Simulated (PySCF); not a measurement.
# C2H8F2Si2

C2H8F2Si2 is a small molecule, neutral, singlet. The structure, one conformer, was relaxed in the gas phase by PBE0-D3(BJ)/def2-SVP. No frequency run checks that it is a minimum.

SMILES: FC(F)([SiH3])C[SiH3]

```xyz
14

C    -0.596    0.410   -0.087
Si   -2.321   -0.429    0.121
C     0.607   -0.499    0.000
Si    2.280    0.409   -0.046
F    -0.484    1.388    0.869
F    -0.583    1.053   -1.296
H    -2.470   -1.469   -0.938
H    -3.380    0.609   -0.014
H    -2.377   -1.065    1.470
H     0.559   -1.081    0.935
H     0.567   -1.222   -0.831
H     2.361    1.327   -1.218
H     3.349   -0.628   -0.162
H     2.497    1.180    1.212
```
Atom numbers follow the order of the file, from 1.

Shieldings: GIAO PBE0/pcSseg-1. Shifts are against computed references at the same level: C TMS (σ 184.4 ppm), H TMS (σ 31.27 ppm), Si TMS (σ 352.0 ppm). Core levels by delta-SCF with SCAN, pcX-2 on the ionised atom and pcseg-1 elsewhere, spin-free X2C (2p3/2 is the spin-free 2p value less a third of a first-order spin-orbit splitting); from the vacuum level, for chosen atoms.

(1) Give the NMR and core-level values of the distinct atoms.

(2) Which of C1, C3 holds its core electrons tightest, and by how much against the loosest?

(3) By CAM-B3LYP/def2-SVPD (TDDFT singlets, Tamm-Dancoff triplets, ionisation by delta-SCF), where does absorption start, and what does vertical ionisation take?

Answers

(1) 
```json
{"atoms": "C1", "bonded to": "1 C + 2 F + 1 Si", "σ (ppm)": "56.6", "δ (ppm)": "127.8", "core level (eV)": "1s 294.83"}
{"atoms": "Si2", "bonded to": "1 C + 3 H", "σ (ppm)": "414.3", "δ (ppm)": "-62.3", "core level (eV)": "2p3/2 107.15"}
{"atoms": "C3", "bonded to": "1 C + 1 Si + 2 H", "σ (ppm)": "162.5", "δ (ppm)": "21.9", "core level (eV)": "1s 290.82"}
{"atoms": "Si4", "bonded to": "1 C + 3 H", "σ (ppm)": "428.9", "δ (ppm)": "-76.9", "core level (eV)": "-"}
{"atoms": "F5", "bonded to": "1 C", "σ (ppm)": "289.7", "δ (ppm)": "-", "core level (eV)": "1s 692.75"}
{"atoms": "F6", "bonded to": "1 C", "σ (ppm)": "289.6", "δ (ppm)": "-", "core level (eV)": "1s 692.77"}
{"atoms": "H7 H8 H9", "bonded to": "1 Si", "σ (ppm)": "27.25", "δ (ppm)": "4.01", "core level (eV)": "-"}
{"atoms": "H10", "bonded to": "1 C", "σ (ppm)": "29.91", "δ (ppm)": "1.35", "core level (eV)": "-"}
{"atoms": "H11", "bonded to": "1 C", "σ (ppm)": "29.98", "δ (ppm)": "1.28", "core level (eV)": "-"}
{"atoms": "H12 H13 H14", "bonded to": "1 Si", "σ (ppm)": "27.27", "δ (ppm)": "4.00", "core level (eV)": "-"}
```

Values are those of this one static structure, with the three H of a rotating XH3 group averaged; atoms that internal rotation interchanges would show their mean in an NMR spectrum.

(2) C1 (bonded to 1 C + 2 F + 1 Si), by 4.01 eV over C3 (bonded to 1 C + 1 Si + 2 H).

(3) The lowest singlet lies at 7.74 eV (f 0.031), the strongest of the first 6 at 8.51 eV (f 0.178), the lowest triplet at 7.27 eV; vertical ionisation takes 10.55 eV.

Timing: 3 timed runs behind this (inputs of 14 atoms) took 26 s to 3 min of wall time each, on one thread of Arm Neoverse V1. For example: PBE0/pcSseg-1 NMR shielding, 26 s; TDDFT CAM-B3LYP/def2-SVPD, 3 min. The times give a sense of scale, and aren't a controlled comparison. The hosts were shared with other jobs, which can slow a run.
